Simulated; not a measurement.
All-electron atom: Os5+ in [Xe] 4f14 5d3. Method: scalar-relativistic Kohn-Sham, BLYP, spin-polarised, spherical densities, finite nucleus; open shells are filled with parallel spins first (spin-orbit coupling, left out, can overturn this in heavy ions); Fermi nuclear charge, rms radius 5.4126 fm; computed with a radial shooting solver on a logarithmic mesh with Libxc functionals.

Normalised radial functions P(r) = r R(r), r in bohr:

| r | 5p up |
|---|---|
| 0.002365 | 0.0084 |
| 0.002731 | 0.0107 |
| 0.003129 | 0.0133 |
| 0.003613 | 0.0169 |
| 0.004173 | 0.0213 |
| 0.004781 | 0.0265 |
| 0.005521 | 0.0334 |
| 0.006377 | 0.0418 |
| 0.007306 | 0.0515 |
| 0.008437 | 0.0640 |
| 0.009744 | 0.0789 |
| 0.01116 | 0.0956 |
| 0.01289 | 0.1160 |
| 0.01489 | 0.1393 |
| 0.01706 | 0.1636 |
| 0.0197 | 0.1911 |
| 0.02275 | 0.2189 |
| 0.02607 | 0.2436 |
| 0.0301 | 0.2652 |
| 0.03477 | 0.2781 |
| 0.03983 | 0.2781 |
| 0.046 | 0.2601 |
| 0.05312 | 0.2190 |
| 0.06086 | 0.1559 |
| 0.07029 | 0.0636 |
| 0.08118 | -0.0501 |
| 0.093 | -0.1670 |
| 0.1074 | -0.2830 |
| 0.124 | -0.3677 |
| 0.1421 | -0.3956 |
| 0.1641 | -0.3503 |
| 0.1895 | -0.2202 |
| 0.2172 | -0.0308 |
| 0.2508 | 0.2057 |
| 0.2896 | 0.4247 |
| 0.3318 | 0.5589 |
| 0.3832 | 0.5744 |
| 0.4426 | 0.4373 |
| 0.5071 | 0.1818 |
| 0.5856 | -0.1731 |
| 0.6763 | -0.5431 |
| 0.7748 | -0.8391 |
| 0.8948 | -1.0417 |
| 1.033 | -1.1036 |
| 1.184 | -1.0386 |
| 1.367 | -0.8729 |
| 1.579 | -0.6572 |
| 1.809 | -0.4529 |
| 2.089 | -0.2712 |
| 2.413 | -0.1420 |
| 2.765 | -0.0671 |
| 3.193 | -0.0257 |
| 3.687 | -0.0081 |
| 4.224 | -0.0022 |
| 4.879 | -0.0004 |

5p up: eigenvalue -111.96 eV, 3 radial nodes at r = 0.0764, 0.221, 0.547 bohr, <r> = 1.14 bohr, 90 % of the charge inside 1.64 bohr.

Cost: the calculation behind this took 0.36 s (wall time) on one thread (processor not recorded).
